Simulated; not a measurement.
Neutral einsteinium, 99 electrons, occupied as [Rn] 5f11 7s1 7d1 (not the ground configuration).

Method: non-relativistic Kohn-Sham, r2SCAN, spin-unpolarised, spherical densities, point nucleus; meta-GGA in the generalised Kohn-Sham scheme; relativity is left out, which matters for an element this heavy; computed with a radial shooting solver on a logarithmic mesh with Libxc functionals.

Energy parts (eV):
total: -831309.20
kinetic: 831153.12
electron-nucleus: -1972502.86
Hartree: 323427.54
exchange-correlation: -13387.00

Orbitals (lengths in bohr, moments of r in powers of bohr; r(90%) holds 90 % of the orbital's charge):
| orbital | occ. | eigenvalue (eV) | r(90%) | <r> | <r^4> |
|---|---|---|---|---|---|
| 1s | 2 | -117095.9 | 0.0271 | 0.01527 | 2.441e-07 |
| 2s | 2 | -20647.29 | 0.0975 | 0.06371 | 0.00003773 |
| 2p | 6 | -20019.64 | 0.0865 | 0.05369 | 0.00002330 |
| 3s | 2 | -5338.906 | 0.229 | 0.1577 | 0.001185 |
| 3p | 6 | -5027.607 | 0.222 | 0.1493 | 0.001021 |
| 3d | 10 | -4446.641 | 0.198 | 0.1290 | 0.0006418 |
| 4s | 2 | -1403.659 | 0.471 | 0.3315 | 0.02154 |
| 4p | 6 | -1255.355 | 0.473 | 0.3298 | 0.02183 |
| 4d | 10 | -978.3142 | 0.476 | 0.3237 | 0.02186 |
| 4f | 14 | -592.7227 | 0.467 | 0.3056 | 0.02011 |
| 5s | 2 | -309.1244 | 0.946 | 0.6733 | 0.3564 |
| 5p | 6 | -248.7578 | 0.988 | 0.6975 | 0.4218 |
| 5d | 10 | -141.7767 | 1.10 | 0.7622 | 0.6513 |
| 6s | 2 | -43.1215 | 2.20 | 1.544 | 10.33 |
| 6p | 6 | -26.7769 | 2.52 | 1.742 | 17.76 |
| 5f | 11 | -16.5953 | 1.67 | 1.051 | 3.761 |
| 7s | 1 | -5.1401 | 6.43 | 4.433 | 736.3 |
| 7d | 1 | -0.6532 | 17.0 | 11.66 | 34660 |

The highest occupied level is 7d at -0.653 eV. The electron density at the nucleus is 7.02e+05 e/bohr^3. Virial ratio -V/T = 2.00019. Summed over all electrons, <r^2> = 230.4 bohr^2, which gives a Langevin (diamagnetic) susceptibility term of -182 x 10^-6 cm^3/mol. The density falls to 0.001 e/bohr^3 at r = 4.67 bohr.

Cost: the calculation behind this took 0.16 s of wall time on one thread (processor not recorded).
